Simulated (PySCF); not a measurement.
In(Cl)2(OH)(NH3) (Cl2H4InNO), SMILES N.[OH][In]([Cl])[Cl] (of its parts, which are bonded in the computed structure), neutral, multiplicity 1.

Coordinates come from a B3LYP-D3(BJ)/def2-SVP optimisation. The structure was generated by enumeration; whether it is a known compound was not checked. The def2 effective core potentials stand for the cores of In; spin–orbit coupling is left out. The values are those of a single conformer.

Level of theory: HF/def2-TZVP run with PySCF.

Symmetry labels are those of the subgroup Cs that the program uses (full group Cs).

Computed valence orbital energies around the gap with their symmetry:
```csv
orbital,symmetry,energy (eV)
HOMO−7,A',-14.04
HOMO−6,A",-13.34
HOMO−5,A',-13.00
HOMO−4,A",-12.32
HOMO−3,A',-12.08
HOMO−2,A",-11.97
HOMO−1,A',-11.90
HOMO,A",-11.80
LUMO,A',1.59
LUMO+1,A',1.91
LUMO+2,A',2.76
LUMO+3,A",2.84
```
